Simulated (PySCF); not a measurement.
Non-relativistic Hamiltonian, rapidly exchanging positions averaged, single conformer, isolated molecule. Structure optimised with GFN2-xTB; NMR shieldings at PBE0/pcSseg-1/GIAO; PySCF.

δ = σ(ref) − σ, references computed at the same level: ¹H (31.72 ppm), ¹³C (186.93 ppm) against TMS. Shifts are as computed. Against solution values, carbons near 30 ppm lie about +3 ppm off and those near 130 ppm about +5 ppm; carbons on Cl a further +6 ppm. Of 1309 compounds with measured shifts, 239 miss one by over three times the rms of a fit or turn the order of signals round; such compounds aren't used in these exercises. Carbons bonded to Cl come out too deshielded.

Q: Order these molecules by the shift of their most shielded carbon, lowest δ first.
A. C[C@@H]1[C@@H]2C[C@@]1(C)C[SiH2]2
B. C=C(Cl)C#C[Si@@H](F)/C=C/C
C. CC(=O)[Si]([SiH3])([SiH3])C(F)F

A: A (14.8 ppm, methyl carbon), B (27.3 ppm, allylic methyl carbon), C (43.5 ppm, methyl carbon α to a carbonyl).

Q: Order these molecules by the shift of their most deshielded carbon-bound hydrogen, lowest δ first.
A. CC(=O)[Si]([SiH3])([SiH3])C(F)F
B. C[C@@H]1[C@@H]2C[C@@]1(C)C[SiH2]2
C. C#C[C@@]1(Cl)C([SiH2]F)=C[C@H]1C

A: B (2.08 ppm, hydrogen on an sp3 CH2 in a ring), A (6.68 ppm, hydrogen on an sp3 CH bonded to 2 F and Si), C (7.30 ppm, hydrogen on an alkene CH).

Q: How many ¹³C and ¹H signals does each give (equivalence by symmetry and fast rotation, but not about amide C–N or C=N bonds)? `C[C@@H]1[C@@H]2C[C@@]1(C)C[SiH2]2`, `C=C(Cl)C#C[Si@@H](F)/C=C/C`, `CC(=O)[Si]([SiH3])([SiH3])C(F)F`, `C#C[C@@]1(Cl)C([SiH2]F)=C[C@H]1C`

A: C[C@@H]1[C@@H]2C[C@@]1(C)C[SiH2]2: 7 C, 10 H; C=C(Cl)C#C[Si@@H](F)/C=C/C: 7 C, 6 H; CC(=O)[Si]([SiH3])([SiH3])C(F)F: 3 C, 3 H; C#C[C@@]1(Cl)C([SiH2]F)=C[C@H]1C: 7 C, 6 H.

Time and hardware: 4 timed runs behind this (PBE0/pcSseg-1 NMR shielding; inputs of 18 to 22 atoms) needed 49 s to 1.9 min of wall time each, on one thread of Arm Neoverse N1 or Arm Neoverse V2. The hosts were shared with other jobs.
